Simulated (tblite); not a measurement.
Parent: `[CH:1]#[C:2][CH2:3][C:4](=[CH2:5])[CH:6]=[C:7]([F:8])[F:9]` with C2–C3–C4–C5 0°, C3–C4–C6–C7 0°, C7H6F2.

Computed geometry: GFN2-xTB, gas phase. One conformer each, not checked by frequencies here.

```json
{"coordinate of the parent": "C1≡C2", "value": "1.197 Å"}
{"coordinate of the parent": "C2–C3", "value": "1.449 Å"}
{"coordinate of the parent": "C3–C4", "value": "1.509 Å"}
{"coordinate of the parent": "C4=C5", "value": "1.332 Å"}
{"coordinate of the parent": "C4–C6", "value": "1.454 Å"}
{"coordinate of the parent": "C6=C7", "value": "1.325 Å"}
{"coordinate of the parent": "C7–F8", "value": "1.329 Å"}
{"coordinate of the parent": "C7–F9", "value": "1.332 Å"}
{"coordinate of the parent": "C1–C2–C3", "value": "179.3°"}
{"coordinate of the parent": "C2–C3–C4", "value": "113.8°"}
{"coordinate of the parent": "C3–C4–C5", "value": "122.8°"}
{"coordinate of the parent": "C3–C4–C6", "value": "117.7°"}
{"coordinate of the parent": "C5–C4–C6", "value": "119.5°"}
{"coordinate of the parent": "C4–C6–C7", "value": "128.1°"}
{"coordinate of the parent": "C6–C7–F8", "value": "128.0°"}
{"coordinate of the parent": "C6–C7–F9", "value": "123.2°"}
{"coordinate of the parent": "F8–C7–F9", "value": "108.8°"}
```

Task: In one relative the bonds that all share with the parent change as follows (parent's numbers): C1–C2 0.000, C2–C3 +0.002, C3–C4 0.000, C4–C5 +0.002, C4–C6 -0.002, C6–C7 +0.008, C7–F8 +0.032 Å. Which is it?
A. `[CH:1]#[C:2][CH2:3][C:4](=[CH2:5])[C:6]([F:7])=[C:8]([F:9])[F:10]` with C2–C3–C4–C5 -112°, C3–C4–C6–F7 -171°
B. `[CH:1]#[C:2][CH2:3][C@@H:4]([CH3:5])[CH:6]=[C:7]([F:8])[F:9]` with C2–C3–C4–C5 -60°, C3–C4–C6–C7 116°
C. `[CH:1]#[C:2][CH2:3][C:4](=[CH2:5])/[CH:6]=[C:7](/[F:8])[CH2:9][F:10]` with C2–C3–C4–C5 -111°, C3–C4–C6–C7 8°, C6–C7–C9–F10 63°
D. `[CH2:1]=[CH:2][CH2:3][C:4](=[CH2:5])[CH:6]=[C:7]([F:8])[F:9]` with C1–C2–C3–C4 -126°, C2–C3–C4–C5 -100°, C3–C4–C6–C7 7°
E. `[CH:1]#[C:2][CH2:3][C:4](=[CH2:5])[CH2:6][CH:7]([F:8])[F:9]` with C2–C3–C4–C5 -88°, C3–C4–C6–C7 -60°, C4–C6–C7–F8 -161°

Result: C. The changes in all of them (Å):

```
              SMILES   C1–C2   C2–C3   C3–C4   C4–C5   C4–C6   C6–C7   C7–F8
    C=CCC(=C)C=C(F)F  +0.122  +0.054  -0.003  +0.001   0.000   0.000  -0.003
 C#CCC(=C)/C=C(/F)CF   0.000  +0.002   0.000  +0.002  -0.002  +0.008  +0.032
C#CC[C@@H](C)C=C(F)F   0.000  -0.001  +0.034  +0.197  +0.045  -0.010  +0.002
 C#CCC(=C)C(F)=C(F)F  -0.001  +0.003  -0.001   0.000  +0.004  +0.011  -0.004
     C#CCC(=C)CC(F)F  -0.001  +0.003  +0.001  -0.009  +0.050  +0.200  +0.026
```

Atoms are paired thus: C=CCC(=C)C=C(F)F: C1 = C1, C2 = C2, C3 = C3, C4 = C4, C5 = C5, C6 = C6, C7 = C7, F8 = F8, F9 = F9; C#CCC(=C)/C=C(/F)CF: C1 = C1, C2 = C2, C3 = C3, C4 = C4, C5 = C5, C6 = C6, C7 = C7, F8 = F8; C#CC[C@@H](C)C=C(F)F: C1 = C1, C2 = C2, C3 = C3, C4 = C4, C5 = C5, C6 = C6, C7 = C7, F8 = F8, F9 = F9; C#CCC(=C)C(F)=C(F)F: C1 = C1, C2 = C2, C3 = C3, C4 = C4, C5 = C5, C6 = C6, C7 = C8, F8 = F9, F9 = F10; C#CCC(=C)CC(F)F: C1 = C1, C2 = C2, C3 = C3, C4 = C4, C5 = C5, C6 = C6, C7 = C7, F8 = F9, F9 = F8.

Timing: 6 timed runs behind this (GFN2-xTB geometry optimisation; inputs of 15 to 18 atoms) took 0.37 to 0.87 s of wall time each (median 0.5 s), on one thread of Arm Neoverse N1. The hosts were shared, so the times are rough.
